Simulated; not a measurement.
Values are calculated unless marked as measured or tabulated.
Yb2+, 68 electrons, occupied as [Xe] 4f14. Level of theory: scalar-relativistic Kohn-Sham, exchange-only PBE, spin-polarised, spherical densities, finite nucleus; Fermi nuclear charge, rms radius 5.3108 fm (a radial shooting solver on a logarithmic mesh with Libxc functionals).

Radial electron density D(r) = 4 pi r^2 rho(r):

```
   r/bohr * D(r) (the largest magnitude, 127, reaches the edge; | marks zero)
 0.002889 |           *
 0.003337 |              *
 0.003823 |                 *
 0.004415 |                    *
 0.005058 |                       *
 0.005842 |                          *
 0.006693 |                              *
 0.007729 |                                 *
 0.008855 |                                    *
  0.01015 |                                      *
  0.01172 |                                        *
  0.01342 |                                        *
   0.0155 |                                        *
  0.01776 |                                      *
  0.02051 |                                     *
   0.0235 |                                    *
  0.02714 |                                   *
  0.03109 |                                     *
  0.03562 |                                        *
  0.04114 |                                             *
  0.04714 |                                                 *
  0.05444 |                                                     *
  0.06237 |                                                      *
  0.07203 |                                                    *
  0.08252 |                                               *
   0.0953 |                                           *
   0.1092 |                                         *
   0.1251 |                                          *
   0.1445 |                                              *
   0.1655 |                                                 *
   0.1911 |                                              *
    0.219 |                                        *
   0.2529 |                              *
   0.2898 |                        *
   0.3346 |                       *
   0.3834 |                         *
   0.4392 |                           *
   0.5073 |                          *
   0.5812 |                      *
   0.6712 |                *
    0.769 |           *
   0.8881 |        *
    1.017 |      *
    1.175 |     *
    1.346 |    *
    1.542 |  *
    1.781 | *
    2.041 |*
    2.357 |*
      2.7 *
    3.118 *
    3.573 *
    4.126 *
    4.727 *
```

D(r) has 4 maxima, at r = 0.0134, 0.0604, 0.168, 0.457 bohr, and minima at 0.0257, 0.110, 0.322 bohr, inside which lie 1.91, 11.11, 29.64 electrons.

The run behind this took 0.22 s of wall time on one thread (processor not recorded).
